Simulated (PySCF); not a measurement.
C₃H₁₀Si, charge +1, doublet, geometry from GFN2-xTB (a state made from the parent by changing its charge; the spin is typed, not shown lowest); CCSD/STO-3G (PySCF).

Starting point, a job that works:

PySCF was given this input:
```python
from pyscf import gto, scf, cc

mol = gto.M(
    atom='''
Si   -0.090040    0.195510    0.407828
C    -0.755727    1.488077   -0.856975
C     1.599965   -0.209282   -0.503925
C    -0.688291   -1.620513    0.648148
H    -0.233322    0.830026    1.724738
H    -0.711558    1.098673   -1.870788
H    -1.791306    1.694049   -0.595595
H    -0.202650    2.423421   -0.819685
H     2.166872   -0.875856    0.136537
H     1.429006   -0.679395   -1.467207
H     2.132126    0.725844   -0.638977
H    -0.640590   -2.172695   -0.286850
H    -1.720290   -1.579545    0.989420
H    -0.103407   -2.151342    1.395333
''',
    basis='sto-3g',
    charge=1,
    spin=1,
    verbose=4,
)

mf = scf.UHF(mol)
mf.kernel()

mycc = cc.CCSD(mf)
mycc.kernel()
print('E(CCSD) = %.10f' % mycc.e_tot)
```

It converges to -403.65629 Eh.

Edit:
```diff
     spin=1,
+    max_memory=4,
 )
```

What does the program do after this edit?

max_memory was typed in GB, but PySCF reads MB. The program accepts it and gives the same energy as the correct input, -403.65629 Eh, so here the slip does no harm.

Edit:
```diff
 mf = scf.UHF(mol)
-mf.kernel()
```

Predict the outcome of the edited job.

The SCF wasn't run ahead of the correlated step. The program accepts it and gives the same energy as the correct input, -403.65629 Eh, so here the slip does no harm.

Edit:
```diff
     charge=1,
-    spin=1,
 )
```

What does the program do after this edit?

spin was left out for an open shell. The program stops before any SCF cycle: `RuntimeError: Electron number 41 and spin 0 are not consistent`.

Edit:
```diff
 mf = scf.UHF(mol)
+mf.max_cycle = 2
 mf.kernel()
```

What happens when this is run?

The correlated step ran on an unconverged SCF. The SCF stops after 2 cycles with `SCF not converged.`, but the job carries on: CCSD converges on those orbitals and gives -403.6561 Eh, against -403.65629 Eh for the correct input.
